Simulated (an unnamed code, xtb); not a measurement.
One start, two levels: C4H12Si (intended: SMILES CCC[SiH2]C), bond C1-H7 stretched by 1.4 A.

```xyz
17

C     -0.9619    -1.6809     1.5843
C     -0.1047    -0.5996     0.9337
C     -0.0933    -0.7490    -0.5890
Si     0.9904     0.5556    -1.3885
C      0.2778     2.2566    -1.0943
H     -0.5594    -2.6884     1.3454
H     -0.9455    -1.3804     4.0766
H     -2.0108    -1.6100     1.2248
H      0.9322    -0.6786     1.3274
H     -0.5145     0.3955     1.2119
H     -1.1238    -0.6458    -0.9908
H      0.3039    -1.7480    -0.8687
H      1.0511     0.3060    -2.8360
H      2.3468     0.4848    -0.8256
H     -0.7631     2.2921    -1.4765
H      0.8932     3.0103    -1.6266
H      0.2817     2.4798    -0.0079
```
Charge 0, spin multiplicity 1.

With GFN2-xTB (xtb) the first stationary point (minimum) lies 109.0 kcal/mol below the start; the intended bonds are there; point group C1.

### Question
What does PBE0/def2-TZVP, restricted as run in the unnamed code give from the same start?

### Answer
The same connectivity: the first stationary point (minimum) lies 118.8 kcal/mol below the start; the intended bonds are there; point group C1.
Distances (Å): C1–C2 1.521, C1–H6 1.094, C1–H7 1.093, C1–H8 1.094, C2–C3 1.527, C2–H9 1.096, C2–H10 1.096, C3–Si4 1.880, C3–H11 1.097, C3–H12 1.097, Si4–C5 1.874, Si4–H13 1.492, Si4–H14 1.493, C5–H15 1.093 (the first ones only); angles (°): C2–C1–H6 111.0, C2–C1–H7 111.6, C2–C1–H8 111.0, H6–C1–H7 107.8, H6–C1–H8 107.5, H7–C1–H8 107.8, C1–C2–C3 113.1, C1–C2–H9 109.3, C1–C2–H10 109.2, C3–C2–H9 109.5, C3–C2–H10 109.7, H9–C2–H10 105.8, C2–C3–Si4 114.8, C2–C3–H11 109.9 (the first ones only).  Bonds are judged by distance (1.2 times the sum of covalent radii, 1.32 for bridging hydrogen, 1.5 where pieces are held stiffly; atoms across a flat four-ring of two O, N, S or halogen bridges, and doubly bridged s-block atoms, are not joined).
